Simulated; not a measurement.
`[NH2][Ti]([NH2])([OH])[OH]` + `N=C(O)Cl` → `[NH2][Ti]([OH])([OH])[Cl]` + `N=C(N)O`  (formal exchange of groups at a Ti–N bond)

Gas-phase electronic energies from the program, PBE0-D4/def2-TZVP geometries. CBS: MP2 limit from def2 TZ/QZ plus the TZ coupled-cluster correction, frozen cores. DFT in def2-TZVPP. B3LYP here is the variant with VWN-RPA as its local correlation; programs differ in this. For Ti outer-core shells are correlated without core-valence functions, which leaves a few kJ/mol of doubt a bond. Scalar relativity is left out up to krypton. Each species was taken in one conformer, which may not be the lowest.

```json
{"level": "PBE", "ΔE (kcal/mol)": "-30.4"}
{"level": "B3LYP", "ΔE (kcal/mol)": "-31.9"}
```

Q: What does CCSD(T)/CBS give? (An estimate is asked.)

A: Computed: -30.7 kcal/mol. The listed levels differ from it by 0.3, -1.2 kcal/mol.

Largest T1 diagnostic among the species: 0.024, so the coupled-cluster value is less sure than usual.

From r2SCAN to r2SCAN0 (25 % exact exchange), in def2-TZVPP and without D4, ΔE moves by −1.3 kcal/mol. Leaving LDA and LC-ωPBE aside and taking each functional with its dispersion term where it has one, the values, not all of them listed here, spread over 4.9 kcal/mol, from BHLYP-D4 to BLYP-D4. LDA lies −1.5 kcal/mol from PBE without D4. At CCSD(T), def2-SVP lies −3.6 kcal/mol from the extrapolated value and def2-TZVPP −0.1 kcal/mol.

CCSD(T)/CBS has its own doubt, a few kJ/mol and more with outer-core shells, so smaller differences from it don't rank the levels.

Wall times of runs on species here (6 to 11 atoms): BLYP-D4/def2-TZVPP single point (4 runs), 1.4 to 3.7 s each on 2 to 4 threads; PBE0-D4/def2-TZVP vibrational analysis (4 runs), 58 s to 2.5 min each on 2 to 4 threads, plus one NVIDIA H100 GPU for one of the runs. They ran on various AMD EPYC and Arm Neoverse processors. The hosts and some GPUs were shared, and the program was a development build.
